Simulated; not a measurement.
The numbers below are computed, except where a source is named.
Fractional charge and spin in the 6s shell of radon: the spin-up occupation runs from 0 to 1 and the spin-down occupation from 0 to 1; the fullest corner is Rn3+, [Xe] 4f14 5d10 6p(up 1.5, down 1.5) 6s(up 1, down 1). Code: a radial shooting solver on a logarithmic mesh with Libxc functionals. Model: scalar-relativistic Kohn-Sham, LDA (Slater exchange, Perdew-Wang correlation), spin-polarised, spherical densities, point nucleus. Energy (eV) minus the two flat planes that join the four corners (they meet along the diagonal where the two added fractions sum to one electron); zero is where a piecewise linear energy would lie.

| down \ up | 0 | 0.25 | 0.5 | 0.75 | 1 |
|---|---|---|---|---|---|
| 0 | 0.000 | -1.141 | -1.519 | -1.136 | 0.000 |
| 0.25 | -1.141 | -1.467 | -1.035 | 0.148 | -1.095 |
| 0.5 | -1.519 | -1.035 | 0.198 | -0.998 | -1.456 |
| 0.75 | -1.136 | 0.148 | -0.998 | -1.409 | -1.089 |
| 1 | 0.000 | -1.095 | -1.456 | -1.089 | 0.000 |

Corners above the fullest one (they belong to Rn4+ and the next ion): (up 1, down 0) 57.111 eV, (up 0, down 1) 57.111 eV, (up 0, down 0) 126.91 eV. With half an added electron in each spin the energy lies 0.198 eV from the planes, and with half an added electron in spin up alone -1.519 eV. The planes are only a guide here: the flat-plane condition holds for ground states with one frontier orbital, while this shell lies below other occupied shells, so the corners above the fullest one are inner-hole states and not the ground states of those ions.

Timing: 15 timed runs behind this took 0.4 to 0.41 s of wall time each (median 0.41 s), on one thread (processor not recorded).
